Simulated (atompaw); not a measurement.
**Scattering properties, PAW (atompaw) potential for aluminium**

aluminium, PAW, made with atompaw 4.2.0.5 (PBE, non-relativistic). Core [Ne], reference 3s2 3p1. Waves: 3s (bound): rc 0.65 bohr; 3s channel at -0.1 Ry: rc 0.65 bohr; 3p (bound): rc 1.90 bohr; 3p channel at 0.7 Ry: rc 1.90 bohr; 3d channel at -0.15 Ry: rc 1.50 bohr; 3d channel at 0.2 Ry: rc 1.90 bohr. Local part: troulliermartins scheme with l = 3 at -0.5 Ry, radius 1.75 bohr. Core correction: smooth core density matched at 0.95 bohr. Augmentation charge: sinc compensation charge, radius 1.85 bohr; PAW radius 1.90 bohr; waves and projectors: custom rrkj gramschmidtortho.

The phase is arctan(r·u′/u) with u = r·R(r), unwrapped; energies in Ry, scanned from -3 to 5 Ry. A pole is an energy at which the radial function vanishes at the test radius. The pseudo phase is shifted by a multiple of π to meet the all-electron one at the reference energy, and phase errors are pseudo minus all-electron; the curves can meet again beyond the range given. Levels narrower than the energy grid can be missing from the lists of poles.

```tsv
channel	radius (bohr)	reference energy (Ry)	poles, all-electron	poles, pseudo	unbroken range about the reference energy with phases within 0.05 rad	phase error 1 Ry above the reference energy (rad)
s	1.91	-0.57	3.69	3.69	the whole range	-0.000
p	1.91	-0.20	4.49	3.57	below 3.4	-0.000
d	1.91	-0.15	4.52	4.52	the whole range	-0.000
```

Note: ghost state, extra bound levels that the all-electron valence spectrum of the same l lacks: s at -109.1 eV. A true bound ghost makes a file unfit for plane-wave use. The 3s radius (0.65 bohr) lies inside the outermost node of the all-electron wave (0.80 bohr), which a nodeless pseudo-wave cannot match soundly.

Phases in the s channel:

| E (Ry) | all-electron | pseudo |
| --- | --- | --- |
| -3.00 | 1.182 | 1.182 |
| -2.76 | 1.157 | 1.157 |
| -2.52 | 1.128 | 1.128 |
| -2.28 | 1.093 | 1.093 |
| -2.04 | 1.050 | 1.050 |
| -1.80 | 0.996 | 0.996 |
| -1.56 | 0.927 | 0.927 |
| -1.32 | 0.838 | 0.838 |
| -1.08 | 0.718 | 0.718 |
| -0.84 | 0.555 | 0.555 |
| -0.60 | 0.333 | 0.333 |
| -0.36 | 0.049 | 0.049 |
| -0.12 | -0.269 | -0.269 |
| 0.12 | -0.564 | -0.564 |
| 0.36 | -0.800 | -0.800 |
| 0.60 | -0.975 | -0.975 |
| 0.84 | -1.103 | -1.103 |
| 1.08 | -1.199 | -1.199 |
| 1.32 | -1.272 | -1.272 |
| 1.56 | -1.330 | -1.330 |
| 1.80 | -1.376 | -1.376 |
| 2.04 | -1.414 | -1.414 |
| 2.28 | -1.446 | -1.446 |
| 2.52 | -1.474 | -1.474 |
| 2.76 | -1.498 | -1.498 |
| 3.00 | -1.520 | -1.520 |
| 3.24 | -1.539 | -1.539 |
| 3.48 | -1.557 | -1.557 |
| 3.72 | -1.573 | -1.573 |
| 3.96 | -1.588 | -1.589 |
| 4.20 | -1.603 | -1.603 |
| 4.44 | -1.617 | -1.617 |
| 4.68 | -1.630 | -1.631 |
| 4.92 | -1.644 | -1.644 |

Run time: the atompaw run behind this took 0.56 s on one thread (processor not recorded).
